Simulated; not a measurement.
Stepwise reaction of `[SiH3]B1C[SiH]1[SiH3]` with hydrogen, as a gas-phase model of exchange steps in deposition or etching. ΔE in kJ/mol.

Calculated with an electronic-structure code (gas phase, PBE0-D4/def2-TZVP geometries, no zero-point term in ΔE). CCSD(T)/CBS is the MP2 limit (def2-TZVPP, def2-QZVPP) plus CCSD(T) − MP2 in def2-TZVPP, frozen cores. This one scheme is used for every species. DFT in def2-TZVPP. B3LYP here is the variant with VWN-RPA as its local correlation; programs differ in this.

```json
{"step": "1", "reaction": "`[SiH3]B1C[SiH]1[SiH3]` + H₂ → `[SiH3][SiH]1BC1` + SiH₄", "PBE-D4": "-5.5", "B3LYP-D4": "-18.0", "ωB97M-V": "-21.9", "CCSD(T)/CBS": "-15.6"}
```

(1) Give the row of step 2, `[SiH3][SiH]1BC1` + H₂ → `B1C[SiH2]1` + SiH₄. (An estimate is asked.)

(2) By hand: ΔE of the 2 steps together at CCSD(T)/CBS.

## Answers

(1) The calculation gave: 
```
step                                      reaction  PBE-D4  B3LYP-D4  ωB97M-V  CCSD(T)/CBS
   2  `[SiH3][SiH]1BC1` + H₂ → `B1C[SiH2]1` + SiH₄     5.1      -9.9    -14.3         -8.0
```

(2) (-15.6) + (-8.0) = -23.6 kJ/mol, or -11.8 kJ/mol a step.

In ΔE each step is higher than the one before. All are downhill at CCSD(T)/CBS. PBE-D4 differs from CCSD(T)/CBS by 10.1 to 13.1 kJ/mol a step. Isolated molecules leave out the surface, adducts and barriers. Largest T1 diagnostic: 0.015.

Wall times of runs on species here (2 to 14 atoms): PBE-D4/def2-TZVPP single point (5 runs), 0.1 to 3.4 s each on 2 to 4 threads; PBE0-D4/def2-TZVP vibrational analysis (4 runs), 0.15 s to 2.8 min each on 2 threads. The processor was Arm Neoverse V2 (where recorded). Some hosts were shared with other jobs. The program was a development build.
